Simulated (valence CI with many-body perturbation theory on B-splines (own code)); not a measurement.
**E1 line list for Cn⁹⁸⁺**

Method: configuration interaction combined with many-body perturbation theory (CI+MBPT): four valence electrons over a frozen Dirac-Fock core [Ne], a basis of 11 s, 11 p, 9 d, 7 f, 5 g, 2 h, 1 i functions for each j, with the one-electron correlation potential Σ1 (screened to all orders), the two-electron term Σ2, the three-electron term Σ3, Breit, model QED; selected single and double excitations, second order for the rest (own B-spline code, finite nucleus).

The last digits are not significant, and no measured levels were compared; by estimate large intervals hold to a few tenths of a per cent, small ones and those within an open d or f shell to about a per cent. The start configuration was taken from a lighter ion of the sequence.

Lines 51 to 100 of 260 in falling wavelength, among levels below 7523.1 eV, chosen from the strongest by gf and those to the six lowest levels. Wavelengths and rates use the calculated energies. Electric multipoles are in the length gauge, E1 and E2 with the static RPA response of the core. Weak lines are less certain than strong ones. Lines between different terms over intervals too small for the method are left out, as are lines whose strength nearly cancels. The highest levels of a list are the least certain.

Levels are named by their leading jj configuration (3d3/2^4 stands for four electrons in 3d with j = 3/2), which in mixed levels can hold well under half, so a name can repeat and another be missing. Letters in brackets count levels of one name in rising energy.

```
λ vac (nm)                           Upper                       Lower   A (s⁻¹)  log gf  Branch %
     2.725          (3s^2 3p1/2 3d3/2) J=1      (3s^2 3p1/2 3p3/2) J=2  2.69e+10   -2.05       0.0
     2.651          (3s^2 3p1/2 3d3/2) J=1      (3s^2 3p1/2 3p3/2) J=1  3.43e+09   -2.97       0.0
     1.486  (3s 3p1/2 3p3/2 3d5/2) J=2 [b]      (3s^2 3p3/2 3d3/2) J=2  2.78e+11   -1.34       1.0
     1.469          (3s 3p1/2^2 3d5/2) J=2      (3s^2 3p1/2 3d3/2) J=1  5.09e+11   -1.08      15.3
     1.455  (3s 3p1/2 3p3/2 3d5/2) J=4 [b]      (3s^2 3p3/2 3d3/2) J=3  2.35e+11   -1.17       1.9
     1.420  (3s 3p1/2 3p3/2 3d5/2) J=3 [d]      (3s^2 3p3/2 3d3/2) J=2  1.87e+11   -1.40       0.2
     1.404  (3s 3p1/2 3p3/2 3d5/2) J=1 [a]  (3s 3p1/2 3p3/2^2) J=1 [b]  4.65e+11   -1.39       7.6
     1.359          (3s 3p1/2^2 3d5/2) J=3      (3s^2 3p1/2 3d3/2) J=2  7.04e+10   -1.87       2.3
     1.341  (3s 3p1/2 3p3/2 3d5/2) J=2 [b]  (3s 3p1/2 3p3/2^2) J=2 [b]  9.70e+11   -0.88       3.6
     1.331  (3s 3p1/2 3p3/2 3d5/2) J=1 [c]  (3s 3p1/2 3p3/2^2) J=1 [b]  1.09e+12   -1.06       7.6
     1.329  (3s 3p1/2 3p3/2 3d5/2) J=3 [c]  (3s 3p1/2 3p3/2^2) J=2 [b]  6.41e+11   -0.93       0.7
     1.328          (3s^2 3d3/2 3d5/2) J=3      (3s^2 3p3/2 3d3/2) J=2  3.08e+12   -0.24       1.1
     1.328          (3s^2 3p3/2 3d5/2) J=2          (3s^2 3p3/2^2) J=2  2.19e+12   -0.54      79.5
     1.327      (3s 3p1/2 3p3/2 3d5/2) J=0  (3s 3p1/2 3p3/2^2) J=1 [b]  3.22e+12   -1.07      31.2
     1.323  (3s 3p1/2 3p3/2 3d5/2) J=1 [a]      (3s 3p1/2 3p3/2^2) J=0  9.76e+11   -1.11      16.0
     1.320          (3s 3p1/2^2 3d5/2) J=2      (3s^2 3p1/2 3d3/2) J=2  4.53e+09   -3.23       0.1
     1.319          (3s^2 3p1/2 3d5/2) J=2      (3s^2 3p1/2 3p3/2) J=2  4.03e+11   -1.28      11.3
     1.316  (3s 3p1/2 3p3/2 3d5/2) J=3 [b]      (3s 3p1/2 3p3/2^2) J=3  2.30e+12   -0.38      11.8
     1.314  (3s 3p1/2 3p3/2 3d5/2) J=2 [a]  (3s 3p1/2 3p3/2^2) J=2 [a]  2.14e+12   -0.56      10.5
     1.312          (3s^2 3p1/2 3d5/2) J=3      (3s^2 3p1/2 3p3/2) J=2  3.06e+12   -0.26     100.0
     1.311          (3s 3p1/2^2 3d5/2) J=2      (3s 3p1/2^2 3p3/2) J=1  2.10e+12   -0.57      62.9
     1.308          (3s^2 3d3/2 3d5/2) J=2      (3s^2 3p3/2 3d3/2) J=2  1.27e+12   -0.79       0.4
     1.306  (3s 3p1/2 3p3/2 3d5/2) J=2 [d]  (3s 3p1/2 3p3/2^2) J=1 [b]  3.80e+12   -0.31       2.1
     1.306          (3s^2 3p3/2 3d5/2) J=1          (3s^2 3p3/2^2) J=0  3.34e+12   -0.59      74.3
     1.305          (3s^2 3d3/2 3d5/2) J=2      (3s^2 3p3/2 3d3/2) J=1  2.32e+12   -0.53       0.8
     1.304  (3s 3p1/2 3p3/2 3d5/2) J=4 [b]      (3s 3p1/2 3p3/2^2) J=3  1.98e+12   -0.34      15.7
     1.301          (3s^2 3p1/2 3d5/2) J=2      (3s^2 3p1/2 3p3/2) J=1  3.16e+12   -0.40      88.6
     1.299  (3s 3p1/2 3p3/2 3d5/2) J=2 [c]  (3s 3p1/2 3p3/2^2) J=1 [a]  3.22e+12   -0.39      13.2
     1.299          (3s 3p1/2^2 3d5/2) J=3      (3s 3p1/2^2 3p3/2) J=2  2.91e+12   -0.29      94.0
     1.295  (3s 3p1/2 3p3/2 3d5/2) J=2 [b]      (3s 3p1/2 3p3/2^2) J=3  6.28e+11   -1.10       2.3
     1.294  (3s 3p1/2 3p3/2 3d5/2) J=1 [c]  (3s 3p1/2 3p3/2^2) J=1 [a]  2.10e+12   -0.80      14.6
     1.294          (3s^2 3d3/2 3d5/2) J=1      (3s^2 3p3/2 3d3/2) J=1  1.58e+12   -0.92       0.6
     1.294          (3s^2 3d3/2 3d5/2) J=3      (3s^2 3p3/2 3d3/2) J=3  4.03e+11   -1.15       0.1
     1.293          (3s^2 3d3/2 3d5/2) J=1      (3s^2 3p3/2 3d3/2) J=0  1.72e+12   -0.89       0.6
     1.293  (3s 3p1/2 3p3/2 3d5/2) J=3 [a]  (3s 3p1/2 3p3/2^2) J=2 [a]  4.43e+12   -0.11      81.2
     1.291  (3s 3p1/2 3p3/2 3d5/2) J=2 [c]  (3s 3p1/2 3p3/2^2) J=2 [b]  1.05e+12   -0.88       4.3
     1.290  (3s 3p1/2 3p3/2 3d5/2) J=1 [b]      (3s 3p1/2 3p3/2^2) J=0  1.93e+12   -0.84       4.6
     1.287  (3s 3p1/2 3p3/2 3d5/2) J=3 [d]  (3s 3p1/2 3p3/2^2) J=2 [b]  3.49e+12   -0.22       2.9
     1.286          (3s^2 3p3/2 3d5/2) J=3          (3s^2 3p3/2^2) J=2  5.76e+12    0.00      96.2
     1.281  (3s 3p1/2 3p3/2 3d5/2) J=4 [c]      (3s 3p1/2 3p3/2^2) J=3  2.92e+12   -0.19       5.7
     1.279          (3s^2 3d3/2 3d5/2) J=4      (3s^2 3p3/2 3d3/2) J=3  3.17e+12   -0.15       1.3
     1.271  (3s 3p1/2 3p3/2 3d5/2) J=3 [b]  (3s 3p1/2 3p3/2^2) J=2 [a]  3.47e+11   -1.23       1.8
     1.264          (3s 3p1/2^2 3d5/2) J=2      (3s 3p1/2^2 3p3/2) J=2  4.17e+11   -1.30      12.5
     1.245  (3s 3p1/2 3p3/2 3d5/2) J=3 [d]      (3s 3p1/2 3p3/2^2) J=3  2.28e+11   -1.43       0.2
     1.240  (3s 3p1/2 3p3/2 3d5/2) J=3 [c]  (3s 3p1/2 3p3/2^2) J=2 [a]  4.69e+11   -1.12       0.5
    0.4694              (3s^2 3p3/2^2) J=2      (3s^2 3p1/2 3d3/2) J=2  2.20e+10   -3.44       3.9
    0.4682              (3s^2 3p3/2^2) J=2      (3s 3p1/2^2 3p3/2) J=1  1.98e+11   -2.49      35.2
    0.4622              (3s^2 3p3/2^2) J=0      (3s 3p1/2^2 3p3/2) J=1  1.92e+11   -3.21      41.4
    0.4620              (3s^2 3p3/2^2) J=2      (3s 3p1/2^2 3p3/2) J=2  7.01e+10   -2.95      12.4
    0.3786  (3s 3p1/2 3p3/2 3d3/2) J=2 [a]      (3s^2 3p1/2 3d3/2) J=2  3.14e+12   -1.47      51.8
```

How does gf follow from A for the line at 0.4694 nm?

gf = 1.4992 × (2J+1)_upper × A / σ², with σ = 21303813 cm⁻¹ and 2J+1 = 5: gf = 0.000363.

Run time: the calculation behind this needed 3.1 min of wall time on one thread of Arm Neoverse V2. The host was shared with other jobs, which can slow a run.
